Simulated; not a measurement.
Species: neutral plutonium. Configuration: [Rn] 5f6 7s2.

Method: scalar-relativistic Kohn-Sham, r2SCAN, spin-polarised, spherical densities, finite nucleus; open shells are filled with parallel spins first (spin-orbit coupling, left out, can overturn this in heavy ions); meta-GGA in the generalised Kohn-Sham scheme; Fermi nuclear charge, rms radius 5.8948 fm; computed with a radial shooting solver on a logarithmic mesh with Libxc functionals.

Energy parts (eV):
part                       energy
total                  -804173.75
kinetic                 953089.08
electron-nucleus      -2042556.10
Hartree                 298659.63
exchange-correlation    -13366.35

Orbitals (lengths in bohr, moments of r in powers of bohr; <r^-3> diverges for s and p1/2; r(max) is where P^2 peaks):
[
 {"orbital": "1s up", "occ.": "1", "eigenvalue (eV)": "-122309.7", "r(max)": "0.007815", "<r^-3>": "-", "<r^4>": "1.748e-07"},
 {"orbital": "1s down", "occ.": "1", "eigenvalue (eV)": "-122309.7", "r(max)": "0.007815", "<r^-3>": "-", "<r^4>": "1.748e-07"},
 {"orbital": "2s up", "occ.": "1", "eigenvalue (eV)": "-23094.81", "r(max)": "0.04671", "<r^-3>": "-", "<r^4>": "0.00002367"},
 {"orbital": "2s down", "occ.": "1", "eigenvalue (eV)": "-23094.82", "r(max)": "0.04671", "<r^-3>": "-", "<r^4>": "0.00002367"},
 {"orbital": "2p up", "occ.": "3", "eigenvalue (eV)": "-19050.20", "r(max)": "0.04015", "<r^-3>": "52100", "<r^4>": "0.00002202"},
 {"orbital": "2p down", "occ.": "3", "eigenvalue (eV)": "-19050.21", "r(max)": "0.04015", "<r^-3>": "52100", "<r^4>": "0.00002202"},
 {"orbital": "3s up", "occ.": "1", "eigenvalue (eV)": "-5885.734", "r(max)": "0.1323", "<r^-3>": "-", "<r^4>": "0.0008321"},
 {"orbital": "3s down", "occ.": "1", "eigenvalue (eV)": "-5884.918", "r(max)": "0.1323", "<r^-3>": "-", "<r^4>": "0.0008319"},
 {"orbital": "3p up", "occ.": "3", "eigenvalue (eV)": "-4764.850", "r(max)": "0.1356", "<r^-3>": "12770", "<r^4>": "0.001009"},
 {"orbital": "3p down", "occ.": "3", "eigenvalue (eV)": "-4763.999", "r(max)": "0.1356", "<r^-3>": "12770", "<r^4>": "0.001009"},
 {"orbital": "3d up", "occ.": "5", "eigenvalue (eV)": "-3819.103", "r(max)": "0.1111", "<r^-3>": "1387", "<r^4>": "0.0007833"},
 {"orbital": "3d down", "occ.": "5", "eigenvalue (eV)": "-3818.461", "r(max)": "0.1111", "<r^-3>": "1387", "<r^4>": "0.0007830"},
 {"orbital": "4s up", "occ.": "1", "eigenvalue (eV)": "-1525.647", "r(max)": "0.2944", "<r^-3>": "-", "<r^4>": "0.01660"},
 {"orbital": "4s down", "occ.": "1", "eigenvalue (eV)": "-1525.257", "r(max)": "0.2945", "<r^-3>": "-", "<r^4>": "0.01661"},
 {"orbital": "4p up", "occ.": "3", "eigenvalue (eV)": "-1158.448", "r(max)": "0.3154", "<r^-3>": "3397", "<r^4>": "0.02324"},
 {"orbital": "4p down", "occ.": "3", "eigenvalue (eV)": "-1158.195", "r(max)": "0.3155", "<r^-3>": "3394", "<r^4>": "0.02324"},
 {"orbital": "4d up", "occ.": "5", "eigenvalue (eV)": "-797.2855", "r(max)": "0.3184", "<r^-3>": "338.3", "<r^4>": "0.02911"},
 {"orbital": "4d down", "occ.": "5", "eigenvalue (eV)": "-796.9744", "r(max)": "0.3184", "<r^-3>": "338.0", "<r^4>": "0.02909"},
 {"orbital": "4f up", "occ.": "7", "eigenvalue (eV)": "-419.3382", "r(max)": "0.2761", "<r^-3>": "76.12", "<r^4>": "0.03257"},
 {"orbital": "4f down", "occ.": "7", "eigenvalue (eV)": "-418.6641", "r(max)": "0.2762", "<r^-3>": "76.09", "<r^4>": "0.03243"},
 {"orbital": "5s up", "occ.": "1", "eigenvalue (eV)": "-341.8456", "r(max)": "0.6105", "<r^-3>": "-", "<r^4>": "0.2979"},
 {"orbital": "5s down", "occ.": "1", "eigenvalue (eV)": "-339.4880", "r(max)": "0.6090", "<r^-3>": "-", "<r^4>": "0.2934"},
 {"orbital": "5p up", "occ.": "3", "eigenvalue (eV)": "-228.0470", "r(max)": "0.6785", "<r^-3>": "806.4", "<r^4>": "0.4920"},
 {"orbital": "5p down", "occ.": "3", "eigenvalue (eV)": "-224.6824", "r(max)": "0.6762", "<r^-3>": "818.7", "<r^4>": "0.4839"},
 {"orbital": "5d up", "occ.": "5", "eigenvalue (eV)": "-109.3789", "r(max)": "0.7638", "<r^-3>": "66.25", "<r^4>": "1.000"},
 {"orbital": "5d down", "occ.": "5", "eigenvalue (eV)": "-105.0938", "r(max)": "0.7606", "<r^-3>": "67.46", "<r^4>": "0.9915"},
 {"orbital": "5f up", "occ.": "6", "eigenvalue (eV)": "-3.1661", "r(max)": "0.9909", "<r^-3>": "6.566", "<r^4>": "16.64"},
 {"orbital": "6s up", "occ.": "1", "eigenvalue (eV)": "-51.4193", "r(max)": "1.297", "<r^-3>": "-", "<r^4>": "7.282"},
 {"orbital": "6s down", "occ.": "1", "eigenvalue (eV)": "-47.5733", "r(max)": "1.305", "<r^-3>": "-", "<r^4>": "7.882"},
 {"orbital": "6p up", "occ.": "3", "eigenvalue (eV)": "-24.1227", "r(max)": "1.555", "<r^-3>": "127.7", "<r^4>": "18.69"},
 {"orbital": "6p down", "occ.": "3", "eigenvalue (eV)": "-21.4081", "r(max)": "1.574", "<r^-3>": "117.6", "<r^4>": "21.32"},
 {"orbital": "7s up", "occ.": "1", "eigenvalue (eV)": "-4.0765", "r(max)": "3.497", "<r^-3>": "-", "<r^4>": "552.6"},
 {"orbital": "7s down", "occ.": "1", "eigenvalue (eV)": "-3.5992", "r(max)": "3.723", "<r^-3>": "-", "<r^4>": "762.6"}
]

The highest occupied level is 5f up at -3.166 eV. Spin moment in Bohr magnetons: 6. The density falls to 0.001 e/bohr^3 at r = 5.28 bohr. Summed over all electrons, <r^2> = 99.23 bohr^2, which gives a Langevin (diamagnetic) susceptibility term of -78.6 x 10^-6 cm^3/mol. The electron density at the nucleus is 8.023e+06 e/bohr^3 (large components only). The spin density at the nucleus is 19.78 e/bohr^3 (1s 0.21, 2s -0.92, 3s -22.37, 4s 28.78, 5s -98.31, 6s 83.67, 7s 28.71).

The run behind this took 0.54 s on one thread of Arm Neoverse N1. The host was shared with other jobs, which can slow a run.
